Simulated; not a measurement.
Tc II, configuration [Kr] 4d5 5s1.

Method: scalar-relativistic Kohn-Sham, Wu-Cohen GGA, spin-polarised, spherical densities, point nucleus; open shells are filled with parallel spins first (spin-orbit coupling, left out, can overturn this in heavy ions); computed with a radial shooting solver on a logarithmic mesh with Libxc functionals.

Energy parts (hartree):
total: -4284.85360
kinetic: 4424.44719
electron-nucleus: -10316.47316
Hartree: 1734.78427
exchange-correlation: -127.61189

Orbitals (lengths in bohr, moments of r in powers of bohr; r(90%) holds 90 % of the orbital's charge):
| orbital | occ. | eigenvalue (hartree) | r(90%) |
|---|---|---|---|
| 1s up | 1 | -767.0459 | 0.0614 |
| 1s down | 1 | -767.0453 | 0.0614 |
| 2s up | 1 | -109.6637 | 0.231 |
| 2s down | 1 | -109.6405 | 0.231 |
| 2p up | 3 | -98.19730 | 0.212 |
| 2p down | 3 | -98.17952 | 0.212 |
| 3s up | 1 | -19.31095 | 0.614 |
| 3s down | 1 | -19.29666 | 0.614 |
| 3p up | 3 | -15.54783 | 0.629 |
| 3p down | 3 | -15.53206 | 0.629 |
| 3d up | 5 | -9.45178 | 0.637 |
| 3d down | 5 | -9.42911 | 0.636 |
| 4s up | 1 | -3.01006 | 1.54 |
| 4s down | 1 | -2.89143 | 1.53 |
| 4p up | 3 | -1.98492 | 1.74 |
| 4p down | 3 | -1.85532 | 1.73 |
| 4d up | 5 | -0.56376 | 2.64 |
| 5s up | 1 | -0.45010 | 4.30 |
| 4d down | 0 | -0.41895 | 2.68 |

The highest occupied level is 5s up at -12.248 eV. Summed over all electrons, <r^2> = 42.05 bohr^2, which gives a Langevin (diamagnetic) susceptibility term of -33.3 x 10^-6 cm^3/mol. The density falls to 0.001 e/bohr^3 at r = 4.15 bohr.

Cost: the calculation behind this took 0.25 s (wall time) on one thread (processor not recorded).
